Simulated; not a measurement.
SiH(NMeEt)3 (C9H25N3Si). The state is a triplet with charge 0. Geometry PBE-D4/def2-SVP, that of the neutral singlet; atoms count from 1.

```xyz
38

Si    0.220   -0.108    0.080
H     1.514   -0.707    0.575
N    -1.083   -1.186    0.521
C    -2.374   -0.734    0.996
C    -0.924   -2.623    0.341
C    -0.852   -3.421    1.650
H    -3.203   -1.000    0.294
H    -2.642   -1.159    1.992
H    -2.364    0.369    1.105
H    -1.755   -3.022   -0.294
H     0.006   -2.800   -0.244
H    -0.729   -4.505    1.447
H     0.006   -3.083    2.267
H    -1.774   -3.301    2.256
N     0.308    0.072   -1.657
C    -0.767   -0.277   -2.562
C     1.508    0.637   -2.260
C     2.352   -0.366   -3.056
H    -1.147    0.610   -3.128
H    -0.469   -1.041   -3.318
H    -1.614   -0.700   -1.987
H     1.231    1.499   -2.919
H     2.131    1.076   -1.448
H     3.250    0.123   -3.486
H     2.688   -1.199   -2.404
H     1.780   -0.806   -3.900
N     0.008    1.454    0.836
C    -0.485    2.626    0.144
C     0.275    1.604    2.260
C     1.509    2.455    2.587
H    -1.457    2.988    0.563
H     0.225    3.486    0.184
H    -0.647    2.386   -0.926
H    -0.623    2.036    2.770
H     0.404    0.589    2.699
H     1.659    2.530    3.684
H     2.421    2.008    2.141
H     1.411    3.489    2.196
```

The highest occupied level of the charge 0 triplet lies above zero (up to 0.04 eV). By energy differences its removal costs 1.20 eV (vertical, to the charge 1 doublet, at PBE0-D4/def2-SVP); self-interaction error and the lack of diffuse functions both raise the level. At PBE0-D4/def2-SVP a singlet of charge 0 lies 6.08 eV below the triplet at the same geometry.

Estimate the Mulliken populations of the heavy atoms from the PBE0/def2-SVP orbitals of the program.


| atom | charge (e) | spin (α − β) |
| --- | --- | --- |
| Si1 | 0.67 | 0.05 |
| N3 | -0.46 | 0.30 |
| C4 | 0.18 | -0.11 |
| C5 | 0.09 | -0.05 |
| C6 | -0.06 | 0.00 |
| N15 | -0.46 | 0.28 |
| C16 | 0.17 | -0.11 |
| C17 | 0.08 | -0.05 |
| C18 | -0.07 | 0.00 |
| N27 | -0.46 | 0.28 |
| C28 | 0.17 | -0.11 |
| C29 | 0.09 | -0.05 |
| C30 | -0.07 | 0.00 |
Mulliken values and Mayer orders depend strongly on the basis.

Where does the spin sit?

Summed by element: Si 0.05, H 1.59, N 0.85, C -0.49, of 2 unpaired in all. Largest on single atoms: N3 0.30, N15 0.28, N27 0.28.

And the Mayer bond orders between bonded heavy atoms (over 0.3)?

Si1–N3 0.99 (1.75 Å); Si1–N15 1.00 (1.75 Å); Si1–N27 1.00 (1.75 Å); N3–C4 0.97 (1.45 Å); N3–C5 0.97 (1.46 Å); C5–C6 1.08 (1.53 Å); N15–C16 0.98 (1.45 Å); N15–C17 0.97 (1.46 Å); C17–C18 1.08 (1.53 Å); N27–C28 0.97 (1.45 Å); N27–C29 0.97 (1.46 Å); C29–C30 1.08 (1.53 Å).
